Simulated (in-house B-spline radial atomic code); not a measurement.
Ionisation energies along the 47-electron series, configuration [Kr] 4d10 4f1, as differences of self-consistent energies. Dirac energy differences include first-order Breit, QED and recoil terms. NIST's values go from ground level to ground level; the uncertainty of those that are theory runs from under 0.1 % in few-electron ions to several per cent in heavy many-electron ones. Computed with a radial B-spline atomic code at the basis-set limit: Dirac-Hartree-Fock, average of the configuration, finite nuclei.

For ions that NIST doesn't list, the configuration is carried over from the isoelectronic series.

```csv
ion,configuration after,ionisation energy (eV),IE/(q+1)² (eV),Breit and QED recoil part (eV),tabulated value (eV),tabulated kind,computed minus tabulated (eV)
At38+,[Kr] 4d10,1622.9,1.067,-0.032143,1650,tabulated theory,-27
Rn39+,[Kr] 4d10,1701.0,1.0631,-0.05329,1720,tabulated theory,-19
Fr40+,[Kr] 4d10,1780.9,1.0594,-0.075928,1810,tabulated theory,-29
Ra41+,[Kr] 4d10,1862.4,1.0558,-0.10011,1880,tabulated theory,-18
Ac42+,[Kr] 4d10,1945.6,1.0523,-0.12586,1970,tabulated theory,-24
Th43+,[Kr] 4d10,2030.6,1.0489,-0.15326,2060,tabulated theory,-29
Pa44+,[Kr] 4d10,?,?,?,?,tabulated theory,?
U45+,[Kr] 4d10,2205.7,1.0424,-0.21302,2220,tabulated theory,-14
Np46+,[Kr] 4d10,2295.7,1.0393,-0.2454,2310,tabulated theory,-14
Pu47+,[Kr] 4d10,2387.5,1.0363,-0.27966,2390,tabulated theory,-2
Am48+,[Kr] 4d10,2481.0,1.0333,-0.31565,2480,tabulated theory,1
Cm49+,[Kr] 4d10,2576.2,1.0305,-0.3534,2580,tabulated theory,-4
Bk50+,[Kr] 4d10,2673.1,1.0277,-0.39307,2670,tabulated theory,3
Cf51+,[Kr] 4d10,2771.8,1.0251,-0.43466,2750,tabulated theory,22
Es52+,[Kr] 4d10,2872.1,1.0225,-0.47817,2850,tabulated theory,22
Fm53+,[Kr] 4d10,2974.1,1.0199,-0.52368,2950,tabulated theory,24
Md54+,[Kr] 4d10,?,?,?,?,tabulated theory,?
No55+,[Kr] 4d10,3183.3,1.0151,-0.62076,3140,tabulated theory,43
Lr56+,[Kr] 4d10,?,?,?,?,tabulated theory,?
Rf57+,[Kr] 4d10,3399.3,1.0105,-0.72627,-,-,-
Db58+,[Kr] 4d10,3509.8,1.0083,-0.78227,-,-,-
Sg59+,[Kr] 4d10,3622.1,1.0061,-0.84049,-,-,-
Bh60+,[Kr] 4d10,3736.0,1.004,-0.90099,-,-,-
```

Task: Fill in the row of Pa44+.

Result: ionisation energy (eV): 2117.3; IE/(q+1)² (eV): 1.0456; Breit and QED recoil part (eV): -0.18226; tabulated value (eV): 2130; computed minus tabulated (eV): -13.

Task: Fill in the row of Md54+.

Result: ionisation energy (eV): 3077.8; IE/(q+1)² (eV): 1.0175; Breit and QED recoil part (eV): -0.5712; tabulated value (eV): 3050; computed minus tabulated (eV): 28.

Task: Fill in the row of Lr56+.

Result: ionisation energy (eV): 3290.4; IE/(q+1)² (eV): 1.0127; Breit and QED recoil part (eV): -0.67246; tabulated value (eV): 3250; computed minus tabulated (eV): 40.

Where a p, d or f electron is removed, the computed value is a mean over both j, so part of the spin-orbit splitting enters the gap to the tabulated one, beside averaging over terms, missing correlation and the tabulated value's own uncertainty.

Timing: 46 timed runs behind this took 0.42 to 1.4 s of wall time each (median 0.81 s), on one thread (processor not recorded).
